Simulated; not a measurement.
Basis sets compared for Cu(pzH)F (C3H4CuFN2). The state is a singlet with charge 0. Geometry PBE-D4/def2-SVP. The program on 4 threads of Intel Xeon on a shared host; times are rough, and most runs start from earlier orbitals.

Cartesian coordinates in Å:
```
Cu -1.046 -2.226 -0.508
N -0.295 -0.589 -0.080
C -0.287 0.093 1.087
C 0.415 1.310 0.946
C 0.840 1.334 -0.381
N 0.394 0.183 -0.953
H -0.788 -0.330 1.964
H 0.591 2.072 1.711
H 1.415 2.069 -0.953
H 0.514 -0.144 -1.912
F -1.754 -3.772 -0.921
```

The 6-31G sets use Cartesian d functions.

Binding counts from free atoms (Cu doublet, N quartet, C triplet, H doublet, F doublet) in the same basis, without a counterpoise term.

| level | functions | energy (Eh) | HOMO (eV) | LUMO (eV) | binding per atom (eV) | wall time |
| --- | --- | --- | --- | --- | --- | --- |
| HF/STO-3G | 52 | -1940.2240 | -2.73 | 5.07 | – | 0.76 s |
| HF/6-31G | 91 | -1962.8021 | -8.53 | 2.63 | 2.67 | 1.3 s |
| PBE-D4/def2-SVP | 135 | -1965.5445 | -4.41 | -1.80 | 4.57 | 1.7 s |
| PBE-D4/def2-TZVP (with forces) | 255 | -1966.1765 | -4.99 | -2.05 | 4.48 | 4.1 s |
| PBE0-D4/def2-SVP | 135 | -1965.5484 | -5.87 | -1.02 | 4.38 | 2.9 s |
| PBE0-D4/def2-TZVP | 255 | -1966.1674 | -6.34 | -1.19 | 4.30 | 6 s |
| ωB97M-V/def2-TZVP | 255 | -1966.5671 | -8.84 | 0.93 | 4.27 | 15 s |

Estimate the rows for PBE-D4/def2-TZVPD, PBE0-D4/def2-TZVPD, ωB97M-V/def2-TZVPD.


```csv
level,functions,energy (Eh),HOMO (eV),LUMO (eV),binding per atom (eV),wall time
PBE-D4/def2-TZVPD,309,-1966.1822,-5.07,-2.11,4.49,7.5 s
PBE0-D4/def2-TZVPD,309,-1966.1720,-6.39,-1.25,4.31,12 s
ωB97M-V/def2-TZVPD,309,-1966.5718,-8.90,0.34,4.28,26 s
```
